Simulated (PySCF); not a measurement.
Geometries of 2 isomers of C3H6F2O2Si, from PySCF, PBE0-D3(BJ)/def2-SVP geometry optimisation, gas phase. One conformer each, no zero-point energy, no frequencies.

Question: Which isomer lies lower at this level?
A.
```xyz
14
angstrom
O      0.447   -0.502   -0.874
C      0.184   -0.167    0.255
C     -1.193   -0.227    0.858
C     -2.276   -0.127   -0.186
F     -2.320    1.133   -0.671
F     -3.475   -0.396    0.377
O      1.112    0.267    1.103
Si     2.732    0.336    0.514
H     -1.288   -1.192    1.383
H     -1.321    0.567    1.606
H     -2.113   -0.816   -1.031
H      3.198   -1.030    0.157
H      3.481    0.860    1.685
H      2.816    1.275   -0.633
```
B.
```xyz
14
angstrom
C     -1.301    1.441    0.153
C     -0.328    0.527    0.216
O      0.969    0.813    0.237
Si     2.230   -0.311    0.060
O     -0.519   -0.829    0.274
C     -1.680   -1.361   -0.219
F     -1.451   -2.650   -0.442
F     -2.663   -1.264    0.688
H     -2.349    1.161    0.239
H     -1.026    2.491    0.072
H      2.272   -1.254    1.210
H      3.446    0.542    0.041
H      2.088   -1.050   -1.226
H     -1.998   -0.851   -1.147
```

Answer: A. That is `FC(F)CC(=O)O[SiH3]`, 27.6 kcal/mol below the other.

```json
{"SMILES": "O=C(CC(F)F)O[SiH3]", "atoms numbered as above": "[O:1]=[C:2]([CH2:3][CH:4]([F:5])[F:6])[O:7][SiH3:8]", "E (Eh)": "-756.56038", "relative (kcal/mol)": "0.0", "relative (kJ/mol)": "0.0", "dipole (D)": "2.41"}
{"SMILES": "C=C(O[SiH3])OC(F)F", "atoms numbered as above": "[CH2:1]=[C:2]([O:3][SiH3:4])[O:5][CH:6]([F:7])[F:8]", "E (Eh)": "-756.51645", "relative (kcal/mol)": "27.6", "relative (kJ/mol)": "115.3", "dipole (D)": "1.40"}
```

As drawn, the lower has a C=O bond and a C(=O)–O unit, which the higher lacks; the higher has a C=C bond outside aromatic rings, which the lower lacks.

Time and hardware: of two timed runs behind this (PBE0-D3(BJ)/def2-SVP geometry optimisation; inputs of 14 atoms), the shorter needed 2.8 min of wall time and the longer 4.1 min, on one thread of Intel Xeon at 2.5 GHz. The hosts were shared with other jobs, which can slow a run.
